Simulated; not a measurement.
PBE against CCSD(T) for ZnH2, multiplicity 3. Each level is taken at its own relaxed geometries (where no basis is named, def2-TZVP; correlated levels with the program's default frozen cores; DFT functionals carry a dispersion term only where D3 is named; B3LYP without a tag has the VWN-RPA local term).

The structure compared is the lowest at CCSD(T) among those that both levels reach and that pass the checks made (modes over 15 cm⁻¹, clear bonding, no singlet with degenerate open orbitals and, where defined, T1 under 0.022 for singlets or 0.03 for open shells and <S²> within 0.1 of the pure value). Its geometry at CCSD(T):

```xyz
3

Zn    -0.4251    -0.1174    -0.8814
H      0.3758    -0.7951     0.4757
H      0.0493     0.9124     0.4058
```
Charge 0, spin multiplicity 3.

```tsv
quantity	B3LYP/6-31G*	PBE	MP2	CCSD(T)	PBE − CCSD(T)
mean Zn–H bond (Å)	1.689	1.712	1.684	1.715	-0.004
highest mode (cm⁻¹)	1219	1204	1249	1189	+14
harmonic zero-point energy (kcal/mol)	4.20	4.09	4.10	3.92	+0.17
```

The ab initio and DFT runs are unrestricted. Only some starts were tried; other isomers or loose complexes may lie lower. Modes are matched by rank, not by symmetry. 

CCSD(T) is a level with limits of its own, so these are differences from it and not errors. Atoms up to krypton are treated without relativity. Differences are taken before rounding.
Like structures have the same bonds, angles within 12° and torsions within 30°; open shells and d-metal species must also agree within 0.045 Å and 12 % in the top mode, and such a diatomic may not be both longer by over 0.015 Å and stiffer by over 3 % at one level, to screen out the grossest mismatches of electronic state.
The multiplicity was held at 3; other spin states were not compared, and one may lie lower.
MP2: The run left the line of its start without a push: numerical noise or an electronic solution of lower symmetry bent it.
MP2, CCSD(T): Frozen core orbitals: 5, fewer than the noble-gas cores hold.
Bonds are judged by distance (1.2 times the sum of covalent radii, 1.32 for bridging hydrogen, 1.5 where pieces are held stiffly; atoms across a flat four-ring of two O, N, S or halogen bridges, and doubly bridged s-block atoms, are not joined).
